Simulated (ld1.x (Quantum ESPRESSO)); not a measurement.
Logarithmic derivatives: No, PAW

```json
{
 "Element": "nobelium (No)",
 "Generator": "ld1.x (Quantum ESPRESSO) 7.5",
 "Type": "PAW",
 "Functional": "LDA (PZ)",
 "Relativity": "scalar-relativistic",
 "Frozen core": "[Xe] 4f14 5d10 6s2",
 "Valence charge": "22",
 "Reference configuration": "5f13 6p6 6d1 7s2 7p0",
 "Partial waves": "7s (bound): rcut 2.10, rcutus 2.80 bohr; 7s channel at 4.75 Ry: rcut 2.10, rcutus 2.80 bohr; 6p (bound): rcut 2.00, rcutus 2.75 bohr; 7p (bound, empty): rcut 2.00, rcutus 2.75 bohr; 6d (bound): rcut 1.55, rcutus 2.10 bohr; 6d channel at 3.3 Ry: rcut 1.55, rcutus 2.10 bohr; 5f (bound): rcut 0.70, rcutus 0.80 bohr; 5f channel at 0.05 Ry: rcut 0.70, rcutus 0.80 bohr",
 "Local potential": "all-electron potential smoothed inside 1.65 bohr (lloc = -1)",
 "Core correction": "Bessel-smoothed model core inside 0.40 bohr",
 "Augmentation charge": "PSQ, radius 0.60 bohr"
}
```

The phase is arctan(r·u′/u) with u = r·R(r), unwrapped; energies in Ry, scanned from -4 to 5 Ry. A pole is an energy at which the radial function vanishes at the test radius. The pseudo phase is shifted by a multiple of π to meet the all-electron one at the reference energy, and phase errors are pseudo minus all-electron; the curves can meet again beyond the range given. Levels narrower than the energy grid can be missing from the lists of poles.

**Question.** For each channel, where are the poles, and over which energies does the pseudopotential scatter like the atom?

**Answer.**

```json
{"channel": "s", "radius (bohr)": "3.06", "reference energy (Ry)": "-0.39", "poles, all-electron": "1.39", "poles, pseudo": "-3.65, 1.38", "unbroken range about the reference energy with phases within 0.05 rad": "above -3.6", "phase error 1 Ry above the reference energy (rad)": "-0.000"}
{"channel": "p", "radius (bohr)": "3.06", "reference energy (Ry)": "-0.09", "poles, all-electron": "-2.07, 3.23", "poles, pseudo": "-2.09, 2.08", "unbroken range about the reference energy with phases within 0.05 rad": "-2.2 to 0.4", "phase error 1 Ry above the reference energy (rad)": "-0.241"}
{"channel": "d", "radius (bohr)": "3.06", "reference energy (Ry)": "-0.12", "poles, all-electron": "0.63", "poles, pseudo": "0.63", "unbroken range about the reference energy with phases within 0.05 rad": "the whole range", "phase error 1 Ry above the reference energy (rad)": "-0.000"}
{"channel": "f", "radius (bohr)": "3.06", "reference energy (Ry)": "-0.82", "poles, all-electron": "-0.80, 3.47", "poles, pseudo": "-0.80, 3.47", "unbroken range about the reference energy with phases within 0.05 rad": "the whole range", "phase error 1 Ry above the reference energy (rad)": "+0.000"}
```

Note: ghost state, extra bound levels that the all-electron valence spectrum of the same l lacks: s at -49.8 eV (p not tested). A true bound ghost makes a file unfit for plane-wave use. Its overlap operator is not positive definite in a basis up to 400 Ry (lowest eigenvalue p -0.34), so the file is unfit for use: the generalised eigenproblem breaks down once the basis is large enough, and its test numbers describe a broken file.

Phases in the d channel:

| E (Ry) | all-electron | pseudo |
| --- | --- | --- |
| -4.00 | 1.403 | 1.403 |
| -3.76 | 1.398 | 1.398 |
| -3.52 | 1.391 | 1.391 |
| -3.28 | 1.384 | 1.384 |
| -3.04 | 1.377 | 1.376 |
| -2.80 | 1.367 | 1.367 |
| -2.56 | 1.357 | 1.357 |
| -2.32 | 1.344 | 1.344 |
| -2.08 | 1.329 | 1.329 |
| -1.84 | 1.310 | 1.310 |
| -1.60 | 1.286 | 1.286 |
| -1.36 | 1.254 | 1.254 |
| -1.12 | 1.207 | 1.207 |
| -0.88 | 1.132 | 1.132 |
| -0.64 | 0.991 | 0.991 |
| -0.40 | 0.634 | 0.634 |
| -0.16 | -0.379 | -0.379 |
| 0.08 | -1.163 | -1.163 |
| 0.32 | -1.425 | -1.425 |
| 0.56 | -1.546 | -1.546 |
| 0.80 | -1.621 | -1.621 |
| 1.04 | -1.679 | -1.679 |
| 1.28 | -1.731 | -1.731 |
| 1.52 | -1.785 | -1.785 |
| 1.76 | -1.849 | -1.849 |
| 2.00 | -1.934 | -1.935 |
| 2.24 | -2.066 | -2.066 |
| 2.48 | -2.302 | -2.302 |
| 2.72 | -2.777 | -2.777 |
| 2.96 | -3.503 | -3.503 |
| 3.20 | -4.013 | -4.013 |
| 3.44 | -4.265 | -4.265 |
| 3.68 | -4.400 | -4.400 |
| 3.92 | -4.483 | -4.483 |
| 4.16 | -4.539 | -4.540 |
| 4.40 | -4.580 | -4.581 |
| 4.64 | -4.612 | -4.613 |
| 4.88 | -4.638 | -4.638 |

The calculation behind this took 1.7 s (wall time) on one thread (processor not recorded).
